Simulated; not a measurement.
Am3+, configuration [Rn] 5f6 (the NIST ground configuration).

Calculated with a radial shooting solver on a logarithmic mesh with Libxc functionals: scalar-relativistic Kohn-Sham, PBEsol, spin-unpolarised, spherical densities, finite nucleus; Fermi nuclear charge, rms radius 5.9048 fm.

Energy parts (eV):
| part | energy |
|---|---|
| total | -826065.63 |
| kinetic | 983475.51 |
| electron-nucleus | -2099823.70 |
| Hartree | 303674.25 |
| exchange-correlation | -13391.69 |

Orbitals (lengths in bohr, moments of r in powers of bohr; <r^-3> diverges for s and p1/2):
orbital  occ.  eigenvalue (eV)      <r>  <r^-3>
1s          2        -125388.3  0.01302       -
2s          2        -23761.49  0.05461       -
2p          6        -19535.09  0.05132   54480
3s          2        -6082.230   0.1410       -
3p          6        -4917.490   0.1459   13380
3d         10        -3952.459   0.1329    1444
4s          2        -1598.553   0.3042       -
4p          6        -1218.331   0.3289    3580
4d         10        -851.7008   0.3406   354.3
4f         14        -469.3443   0.3338   80.33
5s          2        -380.8238   0.6260       -
5p          6        -261.0797   0.7060   881.8
5d         10        -139.3254   0.8225   72.14
6s          2         -77.6794    1.369       -
6p          6         -48.7745    1.679   144.8
5f          6         -29.5945    1.242   7.930

The highest occupied level is 5f at -29.595 eV. The electron density at the nucleus is 8.74e+06 e/bohr^3 (large components only). Summed over all electrons, <r^2> = 50.75 bohr^2, which gives a Langevin (diamagnetic) susceptibility term of -40.2 x 10^-6 cm^3/mol. For comparison, the ionisation energy in NIST's Atomic Spectra Database is 36.8 eV (semi-empirical). In exact Kohn-Sham theory the highest level is minus the ionisation energy, but local and semilocal functionals leave it too shallow, through self-interaction and a potential that decays too fast; potentials with the right tail come closer. The density falls to 0.001 e/bohr^3 at r = 3.48 bohr.

Beside tabulated values, note that spin-unpolarised runs miss the spin-polarisation part of the exchange energy of open shells, and scalar-relativistic runs lack spin-orbit coupling.

Time and hardware: the calculation behind this took 0.17 s on one thread (processor not recorded).
